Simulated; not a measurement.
Species: Ra27+. Configuration: [Kr] 4d10 4f14 5s1. Calculated with a radial shooting solver on a logarithmic mesh with Libxc functionals: non-relativistic Kohn-Sham, PBE, spin-polarised, spherical densities, point nucleus; open shells are filled with parallel spins first (spin-orbit coupling, left out, can overturn this in heavy ions); relativity is left out, which matters for an element this heavy.

Radial electron density D(r) = 4 pi r^2 rho(r):

r (bohr),D(r) (e/bohr),spin D(r)
0.002422,23.63,0.0224
0.003129,34.84,0.0327
0.004074,50.05,0.0461
0.005305,68.46,0.0609
0.006908,87.95,0.0734
0.008995,104.5,0.0768
0.01162,113.1,0.0643
0.01513,112.1,0.0341
0.0197,106.0,0.00314
0.02565,107.4,0.0114
0.0334,126.3,0.0904
0.04349,152.9,0.188
0.05618,160.7,0.165
0.07316,143.9,0.0171
0.09526,136.4,0.0650
0.124,152.3,0.359
0.1615,142.5,0.229
0.2103,104.1,-0.0134
0.2717,100.2,0.586
0.3538,105.8,0.538
0.4606,67.16,0.0226
0.5998,23.08,1.50
0.781,5.287,2.05
1.017,0.9193,0.717
1.314,0.07820,0.0733
1.711,0.001533,0.00151

D(r) has 4 maxima, at r = 0.0129, 0.0531, 0.134, 0.327 bohr, and minima at 0.0222, 0.0894, 0.243 bohr, inside which lie 1.93, 11.47, 31.27 electrons.

Timing: the calculation behind this took 0.17 s of wall time on one thread (processor not recorded).
